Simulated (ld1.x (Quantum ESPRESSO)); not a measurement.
## Nd PAW: all-electron and pseudo phase curves

```json
{
  "Element": "Nd (Z = 60)",
  "Generator": "ld1.x (Quantum ESPRESSO) 7.5",
  "Type": "PAW",
  "Functional": "PW91",
  "Relativity": "fully relativistic",
  "Frozen core": "[Kr] 4d10",
  "Valence charge": "14",
  "Reference configuration": "4f4 5s2 5p6 5d0 6s2 6p0",
  "Partial waves": "5s (bound): rcut 1.90, rcutus 2.35 bohr; 6s (bound): rcut 1.90, rcutus 2.35 bohr; 5p (bound): rcut 2.30, rcutus 3.00 bohr; 6p (bound, empty): rcut 2.30, rcutus 3.00 bohr; 5d (bound, empty): rcut 3.15, rcutus 4.10 bohr; 5d channel at 3.15 Ry: rcut 3.15, rcutus 4.10 bohr; 4f (bound): rcut 1.25, rcutus 1.45 bohr; 4f channel at 0.8 Ry: rcut 1.25, rcutus 1.45 bohr",
  "Local potential": "all-electron potential smoothed inside 3.65 bohr (lloc = -2)",
  "Core correction": "Bessel-smoothed model core inside 1.10 bohr",
  "Augmentation charge": "PSQ, inside the norm-conserving radii"
}
```

Open shells are filled in proportion to 2j + 1 (rel_dist='average').

The phase is arctan(r·u′/u) with u = r·R(r), unwrapped; energies in Ry, scanned from -5 to 5 Ry. A pole is an energy at which the radial function vanishes at the test radius. The pseudo phase is shifted by a multiple of π to meet the all-electron one at the reference energy, and phase errors are pseudo minus all-electron; the curves can meet again beyond the range given. Levels narrower than the energy grid can be missing from the lists of poles.

Q: For each channel, where are the poles, and over which energies does the pseudopotential scatter like the atom?

A:

```json
{"channel": "s", "radius (bohr)": "4.42", "reference energy (Ry)": "-0.26", "poles, all-electron": "0.36, 3.43", "poles, pseudo": "0.36, 3.45", "unbroken range about the reference energy with phases within 0.05 rad": "below 1.6", "phase error 1 Ry above the reference energy (rad)": "+0.001"}
{"channel": "p1/2", "radius (bohr)": "4.42", "reference energy (Ry)": "-0.10", "poles, all-electron": "-1.77, 0.88, 4.09", "poles, pseudo": "-1.77, 0.88, 4.18", "unbroken range about the reference energy with phases within 0.05 rad": "below 2.1", "phase error 1 Ry above the reference energy (rad)": "+0.001"}
{"channel": "p3/2", "radius (bohr)": "4.42", "reference energy (Ry)": "-0.09", "poles, all-electron": "-1.54, 0.99, 4.28", "poles, pseudo": "-1.54, 1.00, 4.35", "unbroken range about the reference energy with phases within 0.05 rad": "below 2.2", "phase error 1 Ry above the reference energy (rad)": "+0.001"}
{"channel": "d3/2", "radius (bohr)": "4.42", "reference energy (Ry)": "-0.15", "poles, all-electron": "0.03, 2.12", "poles, pseudo": "0.05, 2.30", "unbroken range about the reference energy with phases within 0.05 rad": "below 0.2", "phase error 1 Ry above the reference energy (rad)": "+0.889"}
{"channel": "d5/2", "radius (bohr)": "4.42", "reference energy (Ry)": "-0.14", "poles, all-electron": "0.05, 2.15", "poles, pseudo": "0.07, 2.31", "unbroken range about the reference energy with phases within 0.05 rad": "below 0.2", "phase error 1 Ry above the reference energy (rad)": "+0.793"}
{"channel": "f5/2", "radius (bohr)": "4.42", "reference energy (Ry)": "-0.15", "poles, all-electron": "1.53, 4.01", "poles, pseudo": "1.54, 4.47", "unbroken range about the reference energy with phases within 0.05 rad": "below 2.2", "phase error 1 Ry above the reference energy (rad)": "+0.000"}
{"channel": "f7/2", "radius (bohr)": "4.42", "reference energy (Ry)": "-0.12", "poles, all-electron": "-0.10, 1.53, 4.02", "poles, pseudo": "-0.10, 1.54, 4.48", "unbroken range about the reference energy with phases within 0.05 rad": "below 2.3", "phase error 1 Ry above the reference energy (rad)": "+0.000"}
```

The ghost test of this file was not conclusive.

Phases in the d5/2 channel:

| E (Ry) | all-electron | pseudo |
| --- | --- | --- |
| -5.00 | 1.469 | 1.469 |
| -4.74 | 1.466 | 1.466 |
| -4.48 | 1.463 | 1.464 |
| -4.22 | 1.460 | 1.460 |
| -3.96 | 1.456 | 1.457 |
| -3.70 | 1.452 | 1.453 |
| -3.44 | 1.447 | 1.448 |
| -3.18 | 1.442 | 1.444 |
| -2.92 | 1.436 | 1.438 |
| -2.66 | 1.430 | 1.432 |
| -2.40 | 1.422 | 1.424 |
| -2.14 | 1.413 | 1.416 |
| -1.88 | 1.401 | 1.405 |
| -1.62 | 1.387 | 1.392 |
| -1.36 | 1.368 | 1.375 |
| -1.10 | 1.342 | 1.351 |
| -0.84 | 1.301 | 1.313 |
| -0.58 | 1.219 | 1.237 |
| -0.32 | 0.905 | 0.938 |
| -0.06 | -1.347 | -1.336 |
| 0.20 | -1.710 | -1.665 |
| 0.46 | -1.892 | -1.784 |
| 0.72 | -2.259 | -1.918 |
| 0.98 | -3.588 | -2.218 |
| 1.24 | -4.343 | -3.364 |
| 1.50 | -4.542 | -4.296 |
| 1.76 | -4.633 | -4.536 |
| 2.02 | -4.689 | -4.640 |
| 2.28 | -4.733 | -4.706 |
| 2.54 | -4.773 | -4.759 |
| 2.80 | -4.819 | -4.812 |
| 3.06 | -4.882 | -4.881 |
| 3.32 | -5.001 | -4.997 |
| 3.58 | -5.374 | -5.281 |
| 3.84 | -6.918 | -6.362 |
| 4.10 | -7.524 | -7.318 |
| 4.36 | -7.674 | -7.565 |
| 4.62 | -7.742 | -7.665 |
| 4.88 | -7.783 | -7.720 |

Time and hardware: the calculation behind this took 3.6 s of wall time on one thread (processor not recorded).
